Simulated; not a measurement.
The samarium ion Sm+, configuration [Xe] 4f7 (not the ground configuration). Calculated with a radial shooting solver on a logarithmic mesh with Libxc functionals: Dirac Kohn-Sham, OLYP, spin-unpolarised, spherical densities, point nucleus; open shells fill j = l - 1/2 first.

Normalised radial functions P(r) = r R(r) (large component), r in bohr:

r           5p1/2
0.001503   0.0040
0.00239    0.0072
0.003801   0.0133
0.006045   0.0254
0.009614   0.0483
0.01529    0.0888
0.02432    0.1485
0.03867    0.2040
0.06151    0.1776
0.09783   -0.0249
0.1556    -0.2836
0.2474    -0.1376
0.3935     0.3856
0.6259     0.2242
0.9954    -0.6302
1.583     -0.8710
2.518     -0.4102
4.005     -0.0749
6.369     -0.0038
10.13     0.0000

5p1/2: eigenvalue -27.934 eV, 3 radial nodes at r = 0.0939, 0.280, 0.712 bohr, <r> = 1.62 bohr, 90 % of the charge inside 2.39 bohr.

The run behind this needed 0.31 s (wall time) on one thread (processor not recorded).
